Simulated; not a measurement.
At83+, 2 electrons, occupied as [He] (the NIST ground configuration).

Method: Dirac Kohn-Sham, PBE, spin-unpolarised, spherical densities, point nucleus; computed with a radial shooting solver on a logarithmic mesh with Libxc functionals.

Energy parts (hartree):
| part | energy |
|---|---|
| total | -8034.9903 |
| kinetic | 10237.5813 |
| electron-nucleus | -18335.4311 |
| Hartree | 125.7831 |
| exchange-correlation | -62.9237 |

Orbitals (lengths in bohr, moments of r in powers of bohr; <r^-3> diverges for s and p1/2; r(max) is where P^2 peaks):
| orbital | occ. | eigenvalue (hartree) | <r^-3> | r(max) | <1/r> | <r^4> |
|---|---|---|---|---|---|---|
| 1s1/2 | 2 | -3963.062 | - | 0.009264 | 107.9 | 2.869e-07 |

The highest occupied level is 1s1/2 at -107840 eV. For comparison, the ionisation energy in NIST's Atomic Spectra Database is 107930.0 eV (theoretical). In exact Kohn-Sham theory the highest level is minus the ionisation energy, but local and semilocal functionals leave it too shallow, through self-interaction and a potential that decays too fast; potentials with the right tail come closer.

The run behind this took 0.03 s on one thread (processor not recorded).
